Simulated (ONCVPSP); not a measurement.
# Pseudopotential generation for barium: ONCV, PBE, fully relativistic.

The input file (ONCVPSP 4.0.1):

```
# ATOM AND REFERENCE CONFIGURATION
# atsym  z   nc   nv     iexc    psfile
  Ba 56.00    9    3        4      upf
#
#   n    l    f
    1    0    2.00
    2    0    2.00
    2    1    6.00
    3    0    2.00
    3    1    6.00
    3    2   10.00
    4    0    2.00
    4    1    6.00
    4    2   10.00
    5    0    2.00
    5    1    6.00
    6    0    1.50
#
# PSEUDOPOTENTIAL AND OPTIMIZATION
# lmax
    3
#
#   l,   rc,      ep,       ncon, nbas, qcut
    0    3.00    0.00    4    8    4.60
    1    3.10    0.00    4    7    4.20
    2    2.40    0.30    5    9    4.60
    3    2.80    0.30    3    7    4.60
#
# LOCAL POTENTIAL
# lloc, lpopt,  rc(5),   dvloc0
    4    3    1.90    0.00
#
# VANDERBILT-KLEINMAN-BYLANDER PROJECTORs
# l, nproj, debl
    0    3    2.50
    1    2    1.40
    2    2    3.30
    3    1    2.80
#
# MODEL CORE CHARGE
# icmod, fcfact, rcfact
    1    0.35    0.00
#
# LOG DERIVATIVE ANALYSIS
# epsh1, epsh2, depsh
   -3.00    5.00    0.02
#
# OUTPUT GRID
# rlmax, drl
    6.00    0.01
#
# TEST CONFIGURATIONS
# ncnf
    4
# nvcnf
#   n    l    f
    3
    5    0    2.00
    5    1    6.00
    6    0    2.00
#
    3
    5    0    2.00
    5    1    6.00
    6    0    1.00
#
    3
    5    0    2.00
    5    1    6.00
    6    0    0.00
#
    4
    5    0    2.00
    5    1    6.00
    6    0    0.00
    5    2    1.00
#
```

Command:

```bash
oncvpspr.x < Ba.dat > Ba.out
```

Resulting log (shortened: citation, most of the input echo, consistency checks and plot data are left out):

```
ONCVPSP  (Optimized Norm-Conservinng Vanderbilt PSeudopotential)
relativistic version 4.0.1

#   n    l    f        energy (Ha)
    1    0    2.00    -1.3682723D+03
    2    0    2.00    -2.1626790D+02
    2    1    6.00    -1.8968507D+02    -2.0371386D+02
    3    0    2.00    -4.5730728D+01
    3    1    6.00    -3.7752575D+01    -4.0464273D+01
    3    2   10.00    -2.7940005D+01    -2.8518005D+01
    4    0    2.00    -9.0527160D+00
    4    1    6.00    -6.5735076D+00    -7.1386391D+00
    4    2   10.00    -3.3525602D+00    -3.4486114D+00
    5    0    2.00    -1.3350613D+00
    5    1    6.00    -7.6336915D-01    -8.3969384D-01
    6    0    1.50    -1.9622472D-01

Reference configufation results
  iterations    27
  all-electron total energy (Ha)   -8.13924820D+03

Begin loop to  construct optimized pseudo wave functions
and semi-local pseudopoentials for all angular momenta

   Wellstate for l =  0  n =  9 kap= -1
     eigenvalue =   2.3038
     asymptotic potential =   2.8038
     half-point radius =  5.8039

Calculating optimized projector #   1

 for l=   0

    Fraction of norm inside rc  0.981983
    Optimizing pswf for qcut=   4.60 a_B^-1,  ecut=  10.57 Ha
    Residual kinetic energy error=  7.07D-08 Ha

    Energy error per electron        Cutoff
         Ha          eV             Ha
         0.01000     0.27211        1.98
         0.00100     0.02721        5.67
         0.00010     0.00272        7.28
         0.00001     0.00027        8.47

Calculating optimized projector #   2

 for l=   0

    Fraction of norm inside rc  0.130235
    Optimizing pswf for qcut=   4.60 a_B^-1,  ecut=  10.57 Ha
    Residual kinetic energy error=  3.41D-07 Ha

    Energy error per electron        Cutoff
         Ha          eV             Ha
         0.01000     0.27211        1.68
         0.00100     0.02721        5.43
         0.00010     0.00272        7.38
         0.00001     0.00027        8.75

Calculating optimized projector #   3

 for l=   0

    Fraction of norm inside rc  0.120270
    Optimizing pswf for qcut=   4.60 a_B^-1,  ecut=  10.57 Ha
    Residual kinetic energy error=  7.41D-05 Ha

    Energy error per electron        Cutoff
         Ha          eV             Ha
         0.01000     0.27211        6.44
         0.00100     0.02721        8.59
         0.00010     0.00272       10.73
         0.00001     0.00027       19.66

   Wellstate for l =  1  n =  7 kap= -2
     eigenvalue =   0.6366
     asymptotic potential =   1.1366
     half-point radius =  5.9621

Calculating optimized projector #   1

 for l=   1

    Fraction of norm inside rc  0.939236
    Optimizing pswf for qcut=   4.19 a_B^-1,  ecut=   8.79 Ha
    Residual kinetic energy error=  7.41D-08 Ha

    Energy error per electron        Cutoff
         Ha          eV             Ha
         0.01000     0.27211        3.32
         0.00100     0.02721        4.55
         0.00010     0.00272        5.42
         0.00001     0.00027        6.32

Calculating optimized projector #   2

 for l=   1

    Fraction of norm inside rc  0.215883
    Optimizing pswf for qcut=   4.19 a_B^-1,  ecut=   8.79 Ha
    Residual kinetic energy error=  1.31D-05 Ha

    Energy error per electron        Cutoff
         Ha          eV             Ha
         0.01000     0.27211        3.27
         0.00100     0.02721        4.42
         0.00010     0.00272        6.09
         0.00001     0.00027        9.77

   Wellstate for l =  1  n =  7 kap=  1
     eigenvalue =   0.5603

Calculating optimized projector #   1

 for l=   1

    Fraction of norm inside rc  0.954530
    Optimizing pswf for qcut=   4.19 a_B^-1,  ecut=   8.79 Ha
    Residual kinetic energy error=  4.78D-08 Ha

    Energy error per electron        Cutoff
         Ha          eV             Ha
         0.01000     0.27211        3.68
         0.00100     0.02721        5.00
         0.00010     0.00272        6.16
         0.00001     0.00027        6.98

Calculating optimized projector #   2

 for l=   1

    Fraction of norm inside rc  0.230223
    Optimizing pswf for qcut=   4.19 a_B^-1,  ecut=   8.79 Ha
    Residual kinetic energy error=  8.82D-06 Ha

    Energy error per electron        Cutoff
         Ha          eV             Ha
         0.01000     0.27211        3.58
         0.00100     0.02721        4.82
         0.00010     0.00272        5.75
         0.00001     0.00027        8.98

WARNING wellstate: moderately localized bound state found for n= 5 l=  2
WARNING scattering state with energy  0.05000000
WARNING will be used for the first projector

   Wellstate for l =  2  n =  6 kap= -3
     eigenvalue =   0.0500
     asymptotic potential =   0.5500
     half-point radius = 12.9437

   Wellstate for l =  2  n =  8 kap= -3
     eigenvalue =   3.3500
     asymptotic potential =   3.8500
     half-point radius =  4.4038

Calculating optimized projector #   1

 for l=   2

    Fraction of norm inside rc  0.104748
    Optimizing pswf for qcut=   4.60 a_B^-1,  ecut=  10.60 Ha
    Residual kinetic energy error=  6.81D-06 Ha

    Energy error per electron        Cutoff
         Ha          eV             Ha
         0.01000     0.27211        2.98
         0.00100     0.02721        4.48
         0.00010     0.00272        5.69
         0.00001     0.00027        9.73

Calculating optimized projector #   2

 for l=   2

    Fraction of norm inside rc  0.135869
    Optimizing pswf for qcut=   4.60 a_B^-1,  ecut=  10.60 Ha
    Residual kinetic energy error=  2.56D-04 Ha

    Energy error per electron        Cutoff
         Ha          eV             Ha
         0.01000     0.27211        6.65
         0.00100     0.02721        7.92
         0.00010     0.00272       14.07
         0.00001     0.00027       35.20

   Wellstate for l =  2  n =  5 kap=  2
     eigenvalue =   0.3000

   Wellstate for l =  2  n =  8 kap=  2
     eigenvalue =   3.1372

Calculating optimized projector #   1

 for l=   2

    Fraction of norm inside rc  0.319981
    Optimizing pswf for qcut=   4.60 a_B^-1,  ecut=  10.60 Ha
    Residual kinetic energy error=  1.10D-05 Ha

    Energy error per electron        Cutoff
         Ha          eV             Ha
         0.01000     0.27211        3.54
         0.00100     0.02721        4.96
         0.00010     0.00272        6.27
         0.00001     0.00027       11.12

Calculating optimized projector #   2

 for l=   2

    Fraction of norm inside rc  0.138117
    Optimizing pswf for qcut=   4.60 a_B^-1,  ecut=  10.60 Ha
    Residual kinetic energy error=  1.90D-04 Ha

    Energy error per electron        Cutoff
         Ha          eV             Ha
         0.01000     0.27211        6.64
         0.00100     0.02721        7.72
         0.00010     0.00272       12.43
         0.00001     0.00027       34.32

WARNING wellstate: localized bound state found for n= 4 l= 3
WARNING this state with energy -0.03382276
WARNING will be used for the first projector

Calculating optimized projector #   1

 for l=   3

    Fraction of norm inside rc  0.755585
    Optimizing pswf for qcut=   4.60 a_B^-1,  ecut=  10.57 Ha
    Residual kinetic energy error=  5.57D-03 Ha

    Energy error per electron        Cutoff
         Ha          eV             Ha
         0.01000     0.27211        9.62

   Wellstate for l =  3  n =  4 kap=  3
     eigenvalue =   0.3000

Calculating optimized projector #   1

 for l=   3

    Fraction of norm inside rc  0.785709
    Optimizing pswf for qcut=   4.60 a_B^-1,  ecut=  10.57 Ha
    Residual kinetic energy error=  4.18D-03 Ha

    Energy error per electron        Cutoff
         Ha          eV             Ha
         0.01000     0.27211        9.47
         0.00100     0.02721       85.06

Construct Vanderbilt / Kleinmman-Bylander projectors

B matrix Hermiticity error, ll=  0  kap= -1
   1   2    6.7979D-05
   1   3   -2.4721D-04
   2   3    7.3002D-05

  Orthonormal projector coefficients  4.7795E+00  1.3739E+00  1.7911E-01

B matrix Hermiticity error, ll=  1  kap= -2
   1   2   -9.1422D-05

  Orthonormal projector coefficients  2.1826E+00  4.2643E-01

B matrix Hermiticity error, ll=  1  kap=  1
   1   2   -9.9657D-05

  Orthonormal projector coefficients  2.0094E+00  3.9517E-01

B matrix Hermiticity error, ll=  2  kap= -3
   1   2   -8.0343D-05

  Orthonormal projector coefficients  2.2062E+00  4.7147E-01

B matrix Hermiticity error, ll=  2  kap=  2
   1   2    1.3310D-04

  Orthonormal projector coefficients  2.1260E+00  4.3563E-01

 Orthonormal scalar projector coefficients, l =  1
  2.1233E+00  4.1682E-01  7.0459E-04  1.9869E-05

 Orthonormal spin-orbit projector coefficients, l =  1
  1.5246E-01 -3.9946E-02  2.4108E-02 -3.3756E-04

 Orthonormal scalar projector coefficients, l =  2
  2.1741E+00  4.5710E-01  6.2123E-05  2.2424E-05

 Orthonormal spin-orbit projector coefficients, l =  2
  3.4124E-02  1.5039E-02 -2.1852E-03 -5.4867E-04

 Orthonormal scalar projector coefficients, l =  3
 -1.8249E+00 -3.6491E-05

 Orthonormal spin-orbit projector coefficients, l =  3
  7.3812E-03 -3.0073E-03

Model core correction analysis
  based on d2Exc/dn_idn_j

d2excae - all-electron derivatives

   -2.077808D-02   -1.752578D-02   -1.426592D-03
   -1.754220D-02   -1.707869D-02   -1.544352D-03
   -1.567492D-03   -1.858697D-03   -1.002648D-03

d2excps - pseudofunction derivatives with no core correction

   -3.510446D-02   -2.589630D-02   -2.752791D-03
   -2.592700D-02   -2.449841D-02   -2.254534D-03
   -3.012373D-03   -2.832078D-03   -1.215869D-03

rms 2nd derivative error    6.716576E-03

Polynomial model core charge

d2excps - pseudofunction derivatives with core correction

   -2.156954D-02   -2.007535D-02   -1.367506D-03
   -2.010508D-02   -2.149158D-02   -1.658981D-03
   -1.624675D-03   -2.232801D-03   -1.067669D-03

rms 2nd derivative error    1.924480E-03

Pseudoatom total energy  -26.107349

Diagnostic tests using Vanderbilt-Kleinman-Bylander pseudopotentials
  relativistic with J = L +/- 1/2 projectors

   l  kap   rcore       rmatch      e in        delta e    norm test   slope test

   0  -1   3.0149836   3.1065250  -1.3350613   0.0000004   1.0000944   1.0000861
   0  -1   3.0149836   3.1065250  -0.1962247   0.0000003   1.0000137   1.0000111
   0  -1   3.0149836   3.1065250   2.3037753   0.0000179   1.0001868   1.0001868

   1  -2   3.1065250   3.2008458  -0.7633692  -0.0000000   1.0000577   1.0000583
   1   1   3.1065250   3.2008458  -0.8396938   0.0000002   1.0000642   1.0000616
   1  -2   3.1065250   3.2008458   0.6366309   0.0000057   1.0000808   1.0000808
   1   1   3.1065250   3.2008458   0.6154123   0.0000053   1.0000778   1.0000778

   2  -3   2.4019374   2.4748654   0.0500000   0.0000016   1.0000567   1.0000567
   2   2   2.4019374   2.4748654  -0.1628052   0.0000025   1.0000469   1.0000469
   2  -3   2.4019374   2.4748654   3.3500000   0.0000694   1.0001756   1.0001756
   2   2   2.4019374   2.4748654   3.3428386   0.0000698   1.0001681   1.0001681

   3  -4   2.8061390   2.8913395  -0.0338228  -0.0000847   1.0010145   0.9996405
   3   3   2.8061390   2.8913395  -0.0391482  -0.0000865   1.0004565   0.9993066

Diagnostic tests using Vanderbilt-Kleinman-Bylander pseudopotentials
  relativistic with scalar and spin-orbit non-local projectors

   l  kap   rcore       rmatch      e in        delta e    norm test   slope test

   0  -1   3.0149836   3.1065250  -1.3350613   0.0000004   1.0000944   1.0000861
   0  -1   3.0149836   3.1065250  -0.1962247   0.0000003   1.0000137   1.0000111
   0  -1   3.0149836   3.1065250   2.3037753   0.0000179   1.0001868   1.0001868

   1  -2   3.1065250   3.2008458  -0.7633692  -0.0000870   1.0000990   1.0000047
   1   1   3.1065250   3.2008458  -0.8396938  -0.0000830   1.0000923   1.0000113
   1  -2   3.1065250   3.2008458   0.6366309   0.0000009   1.0000954   1.0000954
   1   1   3.1065250   3.2008458   0.6154123  -0.0000058   1.0000987   1.0000987

   2  -3   2.4019374   2.4748654   0.0500000  -0.0000020   1.0000565   1.0000565
   2   2   2.4019374   2.4748654  -0.1628052  -0.0000011   1.0000468   1.0000468
   2  -3   2.4019374   2.4748654   3.3500000   0.0000684   1.0001763   1.0001763
   2   2   2.4019374   2.4748654   3.3428386   0.0000687   1.0001688   1.0001688

   3  -4   2.8061390   2.8913395  -0.0338228  -0.0000846   1.0010146   0.9996416
   3   3   2.8061390   2.8913395  -0.0391482  -0.0000864   1.0004565   0.9993074

Ghost test for J = L + 1/2

 Testing for bound ghosts
   n   l    E NL Schr. Eq   E Basis Diag.   E Cutoff

   1   0       -1.335061       -1.335061     38.71
   2   0       -0.196224       -0.191212     38.71

   2   1       -0.763369       -0.763369     23.28

   3   2       -0.160882       -0.152693     76.60

   4   3       -0.033907       -0.030941     27.41

 Testing for highly-localized positive-energy ghosts
       l    <radius>/rc     E Basis Diag.   E Cutoff

       0        0.925007        5.299614     38.71  WARNING - GHOST(+)

Ghost test for J = L - 1/2

 Testing for bound ghosts
   n   l    E NL Schr. Eq   E Basis Diag.   E Cutoff

   1   0       -1.335061       -1.335061     38.71
   2   0       -0.196224       -0.191212     38.71

   2   1       -0.839694       -0.839693     23.28

   3   2       -0.165900       -0.158409     76.60

   4   3       -0.039235       -0.036802     27.41

 Testing for highly-localized positive-energy ghosts
       l    <radius>/rc     E Basis Diag.   E Cutoff

       0        0.925007        5.299614     38.71  WARNING - GHOST(+)

Test configuration 0

   n   l kap    f        eae           eps        diff
   1   0  -1  2.0000-1368.27225588
   2   0  -1  2.0000 -216.26790295
   2   1  -2  4.0000 -189.68507166
   2   1   1  2.0000 -203.71385897
   3   0  -1  2.0000  -45.73072784
   3   1  -2  4.0000  -37.75257546
   3   1   1  2.0000  -40.46427347
   3   2  -3  6.0000  -27.94000502
   3   2   2  4.0000  -28.51800531
   4   0  -1  2.0000   -9.05271601
   4   1  -2  4.0000   -6.57350763
   4   1   1  2.0000   -7.13863908
   4   2  -3  6.0000   -3.35256023
   4   2   2  4.0000   -3.44861138
   5   0  -1  2.0000   -1.33506127   -1.33506090    3.69E-07
   5   1  -2  4.0000   -0.76336915   -0.76336918   -3.30E-08
   5   1   1  2.0000   -0.83969384   -0.83969367    1.69E-07
   6   0  -1  1.5000   -0.19622472   -0.19622440    3.24E-07

    Total energies and differences
      AE_ref= -8.13924820E+03  AE_tst= -8.13924820E+03  dif=  0.00E+00
      PS_ref= -2.61073493E+01  PS_tst= -2.61073493E+01  dif=  3.20E-14
      PSP excitation error= -3.20E-14

Test configuration 1

   n   l kap    f        eae           eps        diff
   1   0  -1  2.0000-1368.17193607
   2   0  -1  2.0000 -216.16769187
   2   1  -2  4.0000 -189.58486023
   2   1   1  2.0000 -203.61364407
   3   0  -1  2.0000  -45.63057151
   3   1  -2  4.0000  -37.65242105
   3   1   1  2.0000  -40.36411399
   3   2  -3  6.0000  -27.83984350
   3   2   2  4.0000  -28.41784249
   4   0  -1  2.0000   -8.95274127
   4   1  -2  4.0000   -6.47356846
   4   1   1  2.0000   -7.03868211
   4   2  -3  6.0000   -3.25269149
   4   2   2  4.0000   -3.34873493
   5   0  -1  2.0000   -1.23596431   -1.23580026    1.64E-04
   5   1  -2  4.0000   -0.66492749   -0.66492411    3.38E-06
   5   1   1  2.0000   -0.74104034   -0.74102036    2.00E-05
   6   0  -1  2.0000   -0.11867371   -0.11866981    3.90E-06

    Total energies and differences
      AE_ref= -8.13924820E+03  AE_tst= -8.13932670E+03  dif= -7.85E-02
      PS_ref= -2.61073493E+01  PS_tst= -2.61858447E+01  dif= -7.85E-02
      PSP excitation error= -1.62E-06

Test configuration 2

   n   l kap    f        eae           eps        diff
   1   0  -1  2.0000-1368.38326168
   2   0  -1  2.0000 -216.37873868
   2   1  -2  4.0000 -189.79590780
   2   1   1  2.0000 -203.82470052
   3   0  -1  2.0000  -45.84147715
   3   1  -2  4.0000  -37.86332174
   3   1   1  2.0000  -40.57502773
   3   2  -3  6.0000  -28.05076260
   3   2   2  4.0000  -28.62876495
   4   0  -1  2.0000   -9.16317964
   4   1  -2  4.0000   -6.68391543
   4   1   1  2.0000   -7.24907482
   4   2  -3  6.0000   -3.46285879
   4   2   2  4.0000   -3.55892192
   5   0  -1  2.0000   -1.44411722   -1.44437148   -2.54E-04
   5   1  -2  4.0000   -0.87135049   -0.87135915   -8.66E-06
   5   1   1  2.0000   -0.94801400   -0.94804782   -3.38E-05
   6   0  -1  1.0000   -0.27863091   -0.27864211   -1.12E-05

    Total energies and differences
      AE_ref= -8.13924820E+03  AE_tst= -8.13912967E+03  dif=  1.19E-01
      PS_ref= -2.61073493E+01  PS_tst= -2.59888188E+01  dif=  1.19E-01
      PSP excitation error= -2.89E-06

Test configuration 3

   n   l kap    f        eae           eps        diff
   1   0  -1  2.0000-1368.63367419
   2   0  -1  2.0000 -216.62862118
   2   1  -2  4.0000 -190.04578868
   2   1   1  2.0000 -204.07459760
   3   0  -1  2.0000  -46.09109220
   3   1  -2  4.0000  -38.11292680
   3   1   1  2.0000  -40.82465806
   3   2  -3  6.0000  -28.30040411
   3   2   2  4.0000  -28.87841293
   4   0  -1  2.0000   -9.41189048
   4   1  -2  4.0000   -6.93244879
   4   1   1  2.0000   -7.49769683
   4   2  -3  6.0000   -3.71105059
   4   2   2  4.0000   -3.80715123
   5   0  -1  2.0000   -1.68804759   -1.68908452   -1.04E-03
   5   1  -2  4.0000   -1.11142084   -1.11144428   -2.34E-05
   5   1   1  2.0000   -1.18925586   -1.18938507   -1.29E-04
   6   0  -1  0.0000   -0.45338339   -0.45338339    0.00E+00

    Total energies and differences
      AE_ref= -8.13924820E+03  AE_tst= -8.13876297E+03  dif=  4.85E-01
      PS_ref= -2.61073493E+01  PS_tst= -2.56220859E+01  dif=  4.85E-01
      PSP excitation error= -3.37E-05

Test configuration 4

   n   l kap    f        eae           eps        diff
   1   0  -1  2.0000-1368.31626761
   2   0  -1  2.0000 -216.30817864
   2   1  -2  4.0000 -189.72550738
   2   1   1  2.0000 -203.75443073
   3   0  -1  2.0000  -45.77149780
   3   1  -2  4.0000  -37.79335429
   3   1   1  2.0000  -40.50504187
   3   2  -3  6.0000  -27.98053616
   3   2   2  4.0000  -28.55852499
   4   0  -1  2.0000   -9.09390145
   4   1  -2  4.0000   -6.61461785
   4   1   1  2.0000   -7.17977241
   4   2  -3  6.0000   -3.39329820
   4   2   2  4.0000   -3.48937568
   5   0  -1  2.0000   -1.37729159   -1.38047317   -3.18E-03
   5   1  -2  4.0000   -0.81024625   -0.81100260   -7.56E-04
   5   1   1  2.0000   -0.88529571   -0.88640321   -1.11E-03
   6   0  -1  0.0000   -0.24872794   -0.45338339   -2.05E-01
   5   2  -3  0.6000   -0.21539983   -0.21521156    1.88E-04
   5   2   2  0.4000   -0.22043526   -0.22015951    2.76E-04

    Total energies and differences
      AE_ref= -8.13924820E+03  AE_tst= -8.13910450E+03  dif=  1.44E-01
      PS_ref= -2.61073493E+01  PS_tst= -2.59633263E+01  dif=  1.44E-01
      PSP excitation error= -3.24E-04
```

The run took about 7.6 s on one core of a shared server CPU.
